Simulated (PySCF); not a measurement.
Input for PySCF:
```python
from pyscf import gto, scf, mp

mol = gto.M(
    atom='''
Si   -0.94269567    0.01012546   -0.02707879
Cl    0.98099277   -0.01053681    0.02817887
H    -1.72598901    1.23865864   -0.06654742
H    -1.75314884   -1.20128934   -0.03339030
''',
    basis='6-311g**',
    charge=1,
    verbose=4,
)

mf = scf.RHF(mol)
mf.kernel()

pt = mp.MP2(mf)
pt.kernel()
print('E(MP2) = %.10f' % pt.e_tot)
```

**Question.** Predict the total energy from MP2/6-311G** run with PySCF.

**Answer.** -749.7194 Eh

**Question.** Predict the SCF-reference HOMO-LUMO gap from MP2/6-311G**.

**Answer.** 13.14 eV

**Question.** Predict the SCF-reference HOMO energy from MP2/6-311G**.

**Answer.** -19.33 eV

**Question.** Predict the nuclear repulsion energy from MP2/6-311G**.

**Answer.** 81.8539 Eh
